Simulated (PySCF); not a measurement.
C3H8Ge, SMILES C=C[CH2][GeH3]. Heavy atoms are numbered as in [GeH3:1][CH2:2][CH:3]=[CH2:4]. Hydrogens are named by the atom that carries them.

Geometry optimised at B3LYP-D3(BJ)/def2-SVP. The values are those of a single conformer.

These are PySCF with PBE/def2-TZVP values and carry that method's errors.

Atomic charges (e), one atom of each kind:

| atom | meta-Löwdin | Löwdin | IAO | Mulliken |
|---|---|---|---|---|
| Ge1 (GeH3) | 0.31 | 0.37 | 0.43 | 0.09 |
| C2 (CH2) | -0.38 | -0.42 | -0.49 | -0.29 |
| C3 (CH) | -0.10 | -0.24 | -0.13 | -0.10 |
| C4 (CH2) | -0.29 | -0.23 | -0.34 | -0.27 |
| H on Ge1 | ___ | -0.06 | -0.08 | -0.01 |
| H on C2 | ___ | 0.15 | 0.15 | 0.13 |
| H on C3 | ___ | 0.14 | 0.14 | 0.11 |
| H on C4 | ___ | 0.12 | 0.14 | 0.11 |

Q: Some entries are withheld; supply them. (The exact figures need the calculation; the answer reports its results.)

A: 
- H on Ge1, meta-Löwdin: -0.05
- H on C2, meta-Löwdin: 0.12
- H on C3, meta-Löwdin: 0.11
- H on C4, meta-Löwdin: 0.11
